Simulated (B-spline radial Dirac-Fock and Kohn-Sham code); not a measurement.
# Core-level shifts of actinium with charge state

These are calculated numbers from a radial B-spline solver; the model is ΔSCF Dirac-Fock with Breit, self-energy and vacuum polarisation, finite nucleus, configuration average. Each ion is free and in its tabulated ground configuration. The model has no electron correlation.

Reference: Ac, [Rn] 6d1 7s2, with M3 (3p3/2) 3929.8 eV, N1 (4s) 1283.4 eV, N2 (4p1/2) 1128.4 eV, N5 (4d5/2) 652.6 eV, O1 (5s) 286.0 eV, Kα1 (K-L3) 90881.4 eV, Kβ1 (K-M3) 102829.1 eV, Lα1 (L3-M5) 12649.1 eV. Shifts from it, in eV (a dash: the subshell is empty, belongs to an open shell averaged over j, or its hole state is left out as unreliable):

```
 ion           configuration  M3 (3p3/2)  N1 (4s)  N2 (4p1/2)  N5 (4d5/2)  O1 (5s)    Kα1    Kβ1    Lα1
 Ac⁺                [Rn] 7s2        +8.1     +8.1        +8.1        +8.1     +8.0  -0.07  -0.06  +0.02
Ac²⁺                [Rn] 7s1       +15.4    +15.4       +15.4       +15.4    +15.2  -0.07  -0.04  +0.03
Ac³⁺  [Xe] 4f14 5d10 6s2 6p6       +23.5    +23.4       +23.5       +23.5    +23.2  -0.02  +0.03  +0.04
Ac⁴⁺  [Xe] 4f14 5d10 6s2 6p5           ?        ?           ?           ?        ?      ?      ?      ?
```

**Question.** Give the missing shifts for Ac⁴⁺.

**Answer.** M3 (3p3/2) +37.5, N1 (4s) +37.3, N2 (4p1/2) +37.3, N5 (4d5/2) +37.3, O1 (5s) +36.9, Kα1 +0.16, Kβ1 +0.31, Lα1 +0.13 (eV).

Over this range M3 (3p3/2) moves by +37.5 eV and Kα1 by +0.2 eV: a line is a difference of two levels that shift in the same direction.
